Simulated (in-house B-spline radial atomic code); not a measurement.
Inner levels of hassium as electrons are removed. A shift is the extra binding of the orbital against the neutral atom ([Rn] 5f14 6d6 7s2). Computed with a B-spline radial code for spherical atoms: non-relativistic Hartree-Fock, average of the configuration, point nuclei.

For ions that NIST doesn't list, the configuration is carried over from the isoelectronic series.

This level leaves out relativity, spin-orbit splitting included, which matters for heavy ions.

| ion | configuration | shift of 3p (eV) | shift of 5p (eV) | shift of 1s (eV) | radius of 3p (bohr) | radius of 5p (bohr) | radius of 1s (bohr) | Σ<r²> (bohr²) | change of density at nucleus (bohr⁻³) |
| --- | --- | --- | --- | --- | --- | --- | --- | --- | --- |
| Hs21+ | [Xe] 4f14 5d10 5f7 6s2 | 486.32 | 448.81 | 486.94 | 0.13515 | 0.58578 | 0.013986 | 16.361 | 392.47 |
| Hs22+ | [Xe] 4f14 5d10 5f6 6s2 | 526.2 | 482.65 | 526.18 | 0.13514 | 0.58336 | 0.013986 | 15.646 | 437.41 |
| Hs23+ | [Xe] 4f14 5d10 5f5 6s2 | ? | ? | ? | ? | ? | ? | ? | ? |
| Hs24+ | [Xe] 4f14 5d10 5f4 6s2 | 608.65 | 551.9 | 607.36 | 0.13512 | 0.57842 | 0.013986 | 14.302 | 531.11 |
| Hs25+ | [Xe] 4f14 5d10 5f3 6s2 | 651.21 | 587.27 | 649.27 | 0.13512 | 0.57592 | 0.013986 | 13.669 | 579.85 |
| Hs26+ | [Xe] 4f14 5d10 5f2 6s2 | 694.63 | 623.14 | 692.07 | 0.13511 | 0.5734 | 0.013986 | 13.06 | 629.87 |
| Hs27+ | [Xe] 4f14 5d10 5f1 6s2 | 738.92 | 659.49 | 735.74 | 0.13509 | 0.57087 | 0.013986 | 12.472 | 681.15 |
| Hs28+ | [Xe] 4f14 5d10 5f1 6s1 | 770.2 | 687.65 | 768.33 | 0.13509 | 0.56991 | 0.013986 | 11.382 | 329.51 |
| Hs29+ | [Xe] 4f14 5d10 5f1 | 801.9 | 716.1 | 801.39 | 0.13509 | 0.56893 | 0.013986 | 10.319 | -35.525 |
| Hs30+ | [Xe] 4f14 5d10 | 848.1 | 753.64 | 847.07 | 0.13507 | 0.56636 | 0.013986 | 9.806 | -4.479 |
| Hs31+ | [Xe] 4f14 5d9 | 896.62 | 791.19 | 898.13 | 0.13505 | 0.56368 | 0.013986 | 9.3461 | 37.733 |
| Hs32+ | [Xe] 4f14 5d8 | 945.78 | 829.08 | 949.94 | 0.13503 | 0.56103 | 0.013986 | 8.8971 | 80.979 |
| Hs33+ | [Xe] 4f14 5d7 | ? | ? | ? | ? | ? | ? | ? | ? |
| Hs34+ | [Xe] 4f14 5d6 | 1045.97 | 905.88 | 1055.77 | 0.13499 | 0.55579 | 0.013986 | 8.0307 | 170.54 |
| Hs35+ | [Xe] 4f14 5d5 | 1097 | 944.78 | 1109.79 | 0.13497 | 0.55322 | 0.013986 | 7.6124 | 216.86 |
| Hs36+ | [Xe] 4f14 5d4 | ? | ? | ? | ? | ? | ? | ? | ? |
| Hs37+ | [Xe] 4f14 5d3 | 1200.92 | 1023.58 | 1220.05 | 0.13492 | 0.54813 | 0.013986 | 6.8041 | 312.53 |
| Hs38+ | [Xe] 4f14 5d2 | 1253.8 | 1063.47 | 1276.28 | 0.13489 | 0.54563 | 0.013986 | 6.4134 | 361.92 |
| Hs39+ | [Xe] 4f14 5d1 | 1307.28 | 1103.7 | 1333.24 | 0.13487 | 0.54315 | 0.013986 | 6.0313 | 412.29 |

Q: Fill in the row of Hs23+.

A: shift of 3p (eV): 566.98; shift of 5p (eV): 517.02; shift of 1s (eV): 566.32; radius of 3p (bohr): 0.13513; radius of 5p (bohr): 0.5809; radius of 1s (bohr): 0.013986; Σ<r²> (bohr²): 14.961; change of density at nucleus (bohr⁻³): 483.61.

Q: Fill in the row of Hs33+.

A: shift of 3p (eV): 995.56; shift of 5p (eV): 867.31; shift of 1s (eV): 1002.48; radius of 3p (bohr): 0.13501; radius of 5p (bohr): 0.5584; radius of 1s (bohr): 0.013986; Σ<r²> (bohr²): 8.4588; change of density at nucleus (bohr⁻³): 125.25.

Q: Fill in the row of Hs36+.

A: shift of 3p (eV): 1148.65; shift of 5p (eV): 984.01; shift of 1s (eV): 1164.56; radius of 3p (bohr): 0.13494; radius of 5p (bohr): 0.55066; radius of 1s (bohr): 0.013986; Σ<r²> (bohr²): 7.2036; change of density at nucleus (bohr⁻³): 264.19.

Timing: 20 timed runs behind this took 0.07 to 0.14 s of wall time each (median 0.11 s), on one thread (processor not recorded).
